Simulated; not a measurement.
Input (CAM-B3LYP/def2-TZVPD):

Input:
```yaml
crystal:
  periodic: [false, false, false]
  atoms:
    - {symbol: Be, position_ang: [-0.00000000, -0.00000000, -1.33525805]}
    - {symbol: H, position_ang: [-0.00000000, -0.00000000, -2.65794029]}
    - {symbol: Cl, position_ang: [0.00000000, 0.00000000, 0.47052779]}
basis:
  gaussian:
    orbitals: def2-TZVPD
hamiltonian:
  xc: {name: CAM-B3LYP}
magnetization: {spin_polarized: true, initial_magnetization: 2}
```

Output:

```
Functional definition: CAM-B3LYP
integrals: 0.02 GiB planned
504 factors; their error is unknown
integrals: 0.05 GiB planned
183 factors; integrals over basis functions are off by at most 8.4e-5 eV
mean field: 0.23 GiB planned
mean field evaluation 1: about -12932.7293 eV, gradient 9.6e0 eV
mean field evaluation 2: about -12929.2411 eV, gradient 2.4e1 eV
mean field evaluation 4: about -12933.5048 eV, gradient 3.7e0 eV
mean field evaluation 8: about -12933.6538 eV, gradient 5.5e-2 eV
mean field evaluation 16: about -12933.6716 eV, gradient 5.0e-4 eV
mean field evaluation 32: about -12935.1649 eV, gradient 6.9e-2 eV
mean field evaluation 64: about -12935.1594 eV, gradient 3.2e-1 eV
mean field -12935.16522185 eV, -475.3585541331 hartree, gradient 5.4e-6 eV, S^2 2.001118; 4 other end points of the search recorded, 0 dependent functions left out
reference -12935.16533694 eV, -475.3585583625 hartree; 12, 10 occupied and 65, 67 virtual orbitals, 504 factors
Total energy: -12935.16533694 eV, -475.3585583625 hartree
```

This state (charge 0, triplet) is run at the relaxed geometry of the species with charge 0 and multiplicity 1, and is a spin state other than that species' own.
